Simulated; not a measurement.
Results of a calculation; reference values are marked as such.
The uranium ion U4+, configuration [Rn] 5f2. Level of theory: scalar-relativistic Kohn-Sham, r2SCAN, spin-polarised, spherical densities, finite nucleus; open shells are filled with parallel spins first (spin-orbit coupling, left out, can overturn this in heavy ions); meta-GGA in the generalised Kohn-Sham scheme; Fermi nuclear charge, rms radius 5.8571 fm (a radial shooting solver on a logarithmic mesh with Libxc functionals).

Normalised radial functions P(r) = r R(r), r in bohr:

r         5d down    5f up  5f down
0.002716   0.0004   0.0000   0.0000
0.004217   0.0012   0.0000   0.0000
0.006548   0.0037   0.0000   0.0000
0.01009    0.0110   0.0001   0.0001
0.01566    0.0324   0.0006   0.0006
0.02432    0.0879   0.0028   0.0028
0.03776    0.2077   0.0119   0.0119
0.05862    0.3904   0.0440   0.0440
0.0903     0.4830   0.1316   0.1314
0.1402     0.1599   0.3029   0.3023
0.2177    -0.5301   0.4568   0.4558
0.338     -0.5309   0.3054   0.3041
0.5249     0.6006  -0.2750  -0.2758
0.8085     1.2471  -0.8331  -0.8303
1.255      0.6964  -0.8814  -0.8766
1.949      0.1419  -0.5208  -0.5254
3.026      0.0084  -0.1610  -0.1661
4.699      0.0001  -0.0191  -0.0211

5d down: eigenvalue -138.15 eV, 2 radial nodes at r = 0.156, 0.427 bohr, <r> = 0.879 bohr, 90 % of the charge inside 1.28 bohr. 5f up: eigenvalue -40.022 eV, 1 radial node at r = 0.438 bohr, <r> = 1.32 bohr, 90 % of the charge inside 2.06 bohr. 5f down (empty): eigenvalue -38.289 eV, 1 radial node at r = 0.438 bohr, <r> = 1.33 bohr, 90 % of the charge inside 2.08 bohr.

The run behind this took 0.38 s of wall time on one thread (processor not recorded).
